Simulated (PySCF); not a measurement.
Screening by computed properties: pick the candidate that meets the target.

All species are isolated and taken at one optimised geometry, non-relativistic unless stated; the electronic structure was computed with PySCF and density fitting.

Dipoles, sizes and rotational constants follow the conformer. The torsions of the flexible species, by atom-mapped SMILES:
- `[CH:1]#[C:2][CH2:3][C@H:4]([CH2:5][CH2:6][C:7]#[N:8])[NH:9][SiH3:10]`: C2–C3–C4–C5 -64°, C3–C4–C5–C6 173°, C4–C5–C6–C7 -67°, C3–C4–N9–Si10 -93°
- `[CH3:1]/[C:2](=[C:3](/[SiH3:4])[CH2:5][F:6])[CH:7]1[CH2:8][CH2:9]1`: C2–C3–C5–F6 163°, C1–C2–C7–C8 43°
- `[CH3:1][NH:2][SiH2:3][CH2:4][c:5]1[cH:6][cH:7][cH:8][cH:9][n:10]1`: C1–N2–Si3–C4 178°, N2–Si3–C4–C5 -173°, Si3–C4–C5–C6 87°
- `[CH3:1][CH2:2][NH:3][SiH2:4][c:5]1[cH:6][cH:7][cH:8][cH:9][n:10]1`: C1–C2–N3–Si4 -82°, C2–N3–Si4–C5 -179°, N3–Si4–C5–C6 72°
- `[CH3:1][NH:2][CH2:3][SiH2:4][c:5]1[cH:6][cH:7][cH:8][cH:9][n:10]1`: C1–N2–C3–Si4 -179°, N2–C3–Si4–C5 -179°, C3–Si4–C5–C6 143°

(1) Wanted: HOMO–LUMO gap between 5.9 eV and 7 eV (PBE0/pcSseg-1) and dipole moment above 1.9 D (PBE0/pcSseg-1), at GFN2-xTB geometries. Which candidate meets both?
A. `C#CC[C@H](CCC#N)N[SiH3]`
B. `C/C(=C(/[SiH3])CF)C1CC1`
C. `N(C)C[SiH2]c1ccccn1`
D. `CN[SiH2]Cc1ccccn1`
E. `CCN[SiH2]c1ccccn1`

## Answers

(1) B. Computed values:
```
                species  HOMO–LUMO gap  dipole moment
    N(C)C[SiH2]c1ccccn1        5.22 eV         1.78 D
      CCN[SiH2]c1ccccn1        5.74 eV         1.96 D
      CN[SiH2]Cc1ccccn1        6.05 eV         1.21 D
C/C(=C(/[SiH3])CF)C1CC1        6.49 eV         2.89 D
C#CC[C@H](CCC#N)N[SiH3]        7.44 eV         4.53 D
```

Cost: 5 timed runs behind this (PBE0/pcSseg-1 NMR shielding; inputs of 22 atoms) needed 1.7 to 2.1 min of wall time each (median 2.1 min), on one thread of Arm Neoverse N1. The hosts were shared with other jobs, which can slow a run.
